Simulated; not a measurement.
Reactions of `[SeH][SiH2][SeH]`.

Program: an electronic-structure code. Geometries: PBE0-D4/def2-TZVP. ΔE: electronic, gas phase. CCSD(T)/CBS adds triple-zeta CCSD(T) − MP2 to the extrapolated MP2 energy (def2 sets, frozen cores). This one scheme is used for every species. Open shells (•) are unrestricted, without spin–orbit coupling. def2 core potentials past Kr. For Br, Se, Te outer-core shells are correlated without core-valence functions, which leaves a few kJ/mol of doubt a bond. Scalar relativity is left out up to krypton. Each species was taken in one conformer, which may not be the lowest.

Task: Order these by ΔE at CCSD(T)/CBS, lowest first. (Best estimate.)
A. `[SeH][SiH2][SeH]` + PH₃ → `P[SeH]` + `[SiH3][SeH]`
B. `[SeH][SiH2][SeH]` + `C#CO` → `OC#C[SeH]` + `[SiH3][SeH]`
C. `[SeH][SiH2][SeH]` + `FC1(Br)C[SiH2]1` → `[SeH][SiH2]Br` + `FC1([SeH])C[SiH2]1`
D. `[SeH][SiH2][SeH]` → `[SeH]`• + `[SiH2][SeH]`•
E. `[SeH][SiH2][SeH]` → `[SeH][SeH]` + `[SiH2]`
F. `[SeH][SiH2][SeH]` + `O[Si](O)(O)[TeH]` → `O[Si](O)(O)[SeH]` + `[SeH][SiH2][TeH]`
G. `[SeH][SiH2][SeH]` + `CC(O)O` → `CC(O)[SeH]` + `O[SiH2][SeH]`
H. `[SeH][SiH2][SeH]` + `CC` → `CC[SiH2][SeH]` + H₂Se

Result: C (-0.49 eV), G (-0.20 eV), F (-0.05 eV), A (+0.54 eV), H (+0.72 eV), B (+1.15 eV), D (+3.62 eV), E (+3.79 eV).

Largest T1 diagnostic: 0.014, for `[SiH2]`.

Wall-clock times of runs on species here: PBE0-D4/def2-TZVP vibrational analysis (18 runs), 0.9 s to 3.4 min each. They ran on 2 to 4 threads of various AMD EPYC, Arm Neoverse and Intel Xeon processors (where recorded). Some shared hosts; development build.
